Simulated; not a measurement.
All-electron atom: Yb II in [Kr] 4d10 4f14 5s2 5p5.75 6s1 6p0.25 (fractional occupations, a model configuration). All-electron calculation, Dirac Kohn-Sham, exchange-only LDA, spin-unpolarised, spherical densities, finite nucleus; open shells fill j = l - 1/2 first; Fermi nuclear charge, rms radius 5.3108 fm. Program: a radial shooting solver on a logarithmic mesh with Libxc functionals.

Normalised radial functions P(r) = r R(r) (large component), r in bohr:

r,5s1/2,6p3/2
0.003508,0.1265,0.0023
0.004793,0.1480,0.0040
0.006601,0.1652,0.0070
0.009018,0.1700,0.0117
0.01242,0.1518,0.0192
0.0171,0.0981,0.0300
0.02336,0.0042,0.0432
0.03217,-0.1243,0.0566
0.04396,-0.2376,0.0623
0.06053,-0.2587,0.0490
0.0827,-0.1098,0.0087
0.1139,0.1848,-0.0514
0.1556,0.3845,-0.0883
0.2143,0.2013,-0.0507
0.2951,-0.3145,0.0588
0.4031,-0.5651,0.1314
0.5551,-0.1051,0.0609
0.7584,0.6764,-0.1115
1.044,1.0710,-0.2305
1.427,0.8555,-0.1686
1.965,0.4077,0.0644
2.684,0.1180,0.3367
3.697,0.0175,0.5080
5.091,0.0011,0.4699
6.955,0.0000,0.2803
9.578,0.0000,0.0977
13.08,0.0000,0.0186

5s1/2: eigenvalue -62.003 eV, 4 radial nodes at r = 0.0236, 0.0941, 0.245, 0.579 bohr, <r> = 1.21 bohr, 90 % of the charge inside 1.75 bohr. 6p3/2 (empty): eigenvalue -5.214 eV, 4 radial nodes at r = 0.0869, 0.252, 0.625, 1.82 bohr, <r> = 4.74 bohr, 90 % of the charge inside 6.95 bohr.

Timing: the calculation behind this took 0.18 s on one thread (processor not recorded).
